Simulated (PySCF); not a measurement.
Computed structure and properties of [Th(H2O)7]4+

System: [Th(H2O)7]4+ (singlet); start: template (C2v). Method: PySCF 2.14.0, RKS r2SCAN, Th Stuttgart RSC 1997 with ECP60, O def2-SVP, H def2-SVP; non-relativistic Hamiltonian with scalar-relativistic core potentials where named; density fitting; no spin-orbit coupling.

Input of the relaxation:

```python
mol = gto.M(atom='''
Th     0.00000     0.00000     0.00000
O      0.00000     0.00000     2.48600
H      0.77000     0.00000     3.07600
H     -0.77000     0.00000     3.07600
O      0.00000    -0.00000    -2.48600
H      0.77000    -0.00000    -3.07600
H     -0.77000    -0.00000    -3.07600
O      2.48600     0.00000    -0.00000
H      3.07600     0.00000     0.77000
H      3.07600    -0.00000    -0.77000
O      0.76820     2.36430    -0.00000
H      0.95050     2.92540     0.77000
H      0.95050     2.92540    -0.77000
O     -2.01120     1.46120    -0.00000
H     -2.48850     1.80800     0.77000
H     -2.48850     1.80800    -0.77000
O     -2.01120    -1.46120     0.00000
H     -2.48850    -1.80800     0.77000
H     -2.48850    -1.80800    -0.77000
O      0.76820    -2.36430     0.00000
H      0.95050    -2.92540     0.77000
H      0.95050    -2.92540    -0.77000''',
    basis={'Th': 'Stuttgart RSC 1997', 'O': 'def2-SVP', 'H': 'def2-SVP'},
    ecp={'Th': 'Stuttgart RSC 1997'},
    charge=4, spin=0)
mf = dft.RKS(mol, xc='R2SCAN')
mf.grids.atom_grid = (50, 194)  # f atoms: unpruned, at least (60, 302)
mf = mf.density_fit()  # fitting sets: Th AutoAux, O def2-universal-JKFIT, H def2-universal-JKFIT
mf.conv_tol = 1e-08; mf.max_cycle = 55
mf.kernel(dm0)  # dm0: converged density of the start geometry
# quasi-Newton relaxation in Cartesian coordinates to a largest gradient under 0.00045 Eh/bohr, steps kept in the point group
```

Run from Python with OMP_NUM_THREADS=4; the lines above give its settings. Where DIIS fails, smearing, a level shift and second-order steps follow.
It took 120 s on 4 threads of Arm Neoverse V2, on a shared host, from the converged density of the start.

Course of the relaxation:

```
step  energy above end (eV)  largest force component within the symmetry (eV/Å)
   0                 0.1227                                               1.535
   1                 0.0134                                               0.285
   2                 0.0025                                               0.053
   3                 0.0005                                               0.053
   4                 0.0000                                               0.033
   5                 0.0000                                               0.008
```

Relaxed geometry (C2v):

```xyz
22

Th   -0.0006    0.0000    0.0000
O    -0.0027    0.0000    2.4475
H     0.7650    0.0000    3.0707
H    -0.7722    0.0000    3.0685
O    -0.0027    0.0000   -2.4475
H     0.7650    0.0000   -3.0707
H    -0.7722    0.0000   -3.0685
O     2.4937    0.0000    0.0000
H     3.1130    0.0000    0.7654
H     3.1130    0.0000   -0.7654
O     0.7663    2.3569    0.0000
H     0.9430    2.9442    0.7702
H     0.9430    2.9442   -0.7702
O    -2.0108    1.4674    0.0000
H    -2.4956    1.8491    0.7673
H    -2.4956    1.8491   -0.7673
O    -2.0108   -1.4674    0.0000
H    -2.4956   -1.8491    0.7673
H    -2.4956   -1.8491   -0.7673
O     0.7663   -2.3569    0.0000
H     0.9430   -2.9442    0.7702
H     0.9430   -2.9442   -0.7702
```

```csv
contact,Å
Th1–O2 (H2O),2.447
Th1–O5 (H2O),2.447
Th1–O8 (H2O),2.494
Th1–O11 (H2O),2.479
Th1–O14 (H2O),2.489
Th1–O17 (H2O),2.489
Th1–O20 (H2O),2.479
```

On the finer grid (75, 302):

* HOMO: -24.22 eV
* LUMO: -19.95 eV
* Dipole about the centre of mass: 0.01 D
* Set of Mulliken populations of Th1 outside the core potential: s 4.22, p 12.34, d 11.13, f 0.87
* D3(BJ) dispersion energy (not in the energies): -0.153 eV

```tsv
atom	Mulliken (e)	Löwdin (e)	spin (e)
Th1	1.44	-0.20	0.00
O2	-0.30	0.19	0.00
H3	0.34	0.22	0.00
H4	0.34	0.22	0.00
O5	-0.30	0.19	0.00
H6	0.34	0.22	0.00
H7	0.34	0.22	0.00
O8	-0.29	0.16	0.00
H9	0.32	0.21	0.00
H10	0.32	0.21	0.00
O11	-0.29	0.17	0.00
H12	0.33	0.21	0.00
H13	0.33	0.21	0.00
O14	-0.29	0.16	0.00
H15	0.32	0.21	0.00
H16	0.32	0.21	0.00
O17	-0.29	0.16	0.00
H18	0.32	0.21	0.00
H19	0.32	0.21	0.00
O20	-0.29	0.17	0.00
H21	0.33	0.21	0.00
H22	0.33	0.21	0.00
```

No frequency check is given for this geometry.

Taking off one H2O (charge 0, singlet; the rest: singlet) in vacuum, both parts rigid, costs 3.48 eV; the small basis without counterpoise inflates it. Parting with an electron moved from the ligand to the metal can be far cheaper, even downhill.

Rigid scan of H2O along the line from its metal:

```tsv
distance to O2 (Å)	energy (eV)
2.15	0.503
2.25	0.187
2.35	0.038
2.45	0.000
2.55	0.038
2.65	0.125
2.85	0.375
```

One start shape was tried, so this needn't be the lowest isomer.

No other spin state of this charge was computed.
